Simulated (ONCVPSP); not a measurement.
# Scattering properties, ONCV potential for mendelevium

```
Element                 : Md
Generator               : ONCVPSP 4.0.1
Type                    : optimised norm-conserving Vanderbilt (ONCV)
Functional              : PBE
Relativity              : scalar-relativistic
Frozen core             : [Xe] 4f14 5d10
Valence charge          : 23
Reference configuration : 5f13 6s2 6p6 7s2
Partial waves           : 6s+7s: rc 1.90 bohr, ncon 3, nbas 7, qcut 5.9 1/bohr, 2 projectors; 6p: rc 1.95 bohr, ncon 4, nbas 8, qcut 6.3 1/bohr, 2 projectors, debl 1.5 Ha; d scattering state at 0.33 Ha: rc 1.50 bohr, ncon 4, nbas 7, qcut 6.9 1/bohr, 3 projectors, debl 4 Ha; 5f: rc 1.00 bohr, ncon 4, nbas 7, qcut 10.8 1/bohr, 2 projectors, debl 3.4 Ha
Local potential         : polynomial inside 0.85 bohr (lpopt 5, dvloc0 -1 Ha)
Core correction         : none
```

The phase is arctan(r·R′/R) of the radial function R(r), unwrapped; energies in Ha, scanned from -4 to 5 Ha. A pole is an energy at which the radial function vanishes at the test radius. The pseudo phase is shifted by a multiple of π to meet the all-electron one at the reference energy, and phase errors are pseudo minus all-electron; the curves can meet again beyond the range given. Levels narrower than the energy grid can be missing from the lists of poles.

Q: For each channel, where are the poles, and over which energies does the pseudopotential scatter like the atom?

A:

| channel | radius (bohr) | reference energy (Ha) | poles, all-electron | poles, pseudo | unbroken range about the reference energy with phases within 0.05 rad | phase error 1 Ha above the reference energy (rad) |
| --- | --- | --- | --- | --- | --- | --- |
| s | 1.93 | -0.15 | -1.89 | -1.89, 4.28 | below 4.0 | -0.004 |
| p | 1.98 | -0.93 | -0.04 | -0.04 | the whole range | -0.000 |
| d | 1.52 | 0.33 | none | none | the whole range | +0.000 |
| f | 1.02 | -0.20 | 4.14 | 4.14 | the whole range | -0.000 |

Note: ghosts flagged at negative energy: s at -565.1 eV, p at -283.9 eV, d at -122.5 eV; GHOST(+) flagged for s at 125.6 eV. A true bound ghost makes a file unfit for plane-wave use.

Phases in the f channel:

```
E (Ha)  all-electron  pseudo
 -3.98         0.810   0.810
 -3.74         0.751   0.751
 -3.50         0.682   0.682
 -3.26         0.600   0.600
 -3.02         0.504   0.504
 -2.78         0.392   0.392
 -2.54         0.261   0.261
 -2.30         0.114   0.113
 -2.06        -0.048  -0.048
 -1.82        -0.215  -0.215
 -1.58        -0.381  -0.381
 -1.34        -0.535  -0.536
 -1.10        -0.675  -0.675
 -0.86        -0.796  -0.796
 -0.62        -0.900  -0.901
 -0.38        -0.989  -0.989
 -0.14        -1.065  -1.065
  0.10        -1.129  -1.129
  0.34        -1.185  -1.185
  0.58        -1.233  -1.233
  0.82        -1.274  -1.274
  1.06        -1.311  -1.311
  1.30        -1.344  -1.344
  1.54        -1.373  -1.373
  1.78        -1.399  -1.399
  2.02        -1.423  -1.423
  2.26        -1.445  -1.445
  2.50        -1.465  -1.465
  2.74        -1.483  -1.483
  2.98        -1.500  -1.500
  3.22        -1.516  -1.517
  3.46        -1.532  -1.532
  3.70        -1.546  -1.546
  3.94        -1.560  -1.560
  4.18        -1.573  -1.573
  4.42        -1.586  -1.586
  4.66        -1.598  -1.598
  4.90        -1.610  -1.610
```

Cost: the ONCVPSP run behind this took 7.6 s of wall time on one thread (processor not recorded).
